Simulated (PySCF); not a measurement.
Consider `CCCP(C)CO` (C5H13OP). Numbering: `[CH3:1][CH2:2][CH2:3][P:4]([CH3:5])[CH2:6][OH:7]`

These are calculated values, B3LYP-D3(BJ)/ma-def2-SVP in PySCF (grid level 2) at geometries from PBE0-D3(BJ)/def2-SVP. The prefix ma- adds one diffuse s and one diffuse p function on all atoms but H. Zero-point and thermal terms (298.15 K, 1 bar) come from unscaled GFN2-xTB harmonic frequencies, with soft modes damped to free rotors in the entropy. These were taken at the GFN2-xTB minima.

Problem. What are the vertical and the adiabatic ionisation energy for forming the radical cation?

Solution. 8.53 eV vertical and 7.69 eV adiabatic, the latter with zero-point energy.

Problem. Where does the unpaired spin of the relaxed radical cation sit?

Solution. P4 (phosphorus) 0.81 (intrinsic atomic orbital populations).

Problem. What oxidation potential follows in water (IEF-PCM), given that Fc+/Fc comes at 4.42 V absolute with this functional and basis?

Solution. In the gas phase ΔG of oxidation is 7.656 eV, and solvation is -25.7 kJ/mol for the parent and -240.8 kJ/mol for the product, so the absolute potential is 5.43 V, or 1.01 V against Fc+/Fc. Fc+/Fc in water, 4.42 V, is B3LYP-D3(BJ)/ma-def2-SVP on PBE0-D3(BJ)/def2-SVP structures with GFN2-xTB thermal terms. Benchmark calculations put it near 5.0 V in acetonitrile and DMSO, so it is about 0.6 V low, and the value against it can read up to that much too high. The solvent is electrostatics only, on gas-phase structures; the absolute scale refers to an electron at rest in vacuum.

Problem. How far is −ε(HOMO) from the vertical value by ΔSCF?

Solution. −ε(HOMO) = 6.37 eV, which is 2.16 eV below the ΔSCF value.

Known limits: ma-def2-SVP is a small basis, whose errors can reach tens of kJ/mol.

Cost: the PySCF run behind this (20 atoms in its input) took 13 min on one thread of Intel Xeon at 2.7 GHz, with a peak memory of 0.96 GiB. The host was shared, so the time is rough.
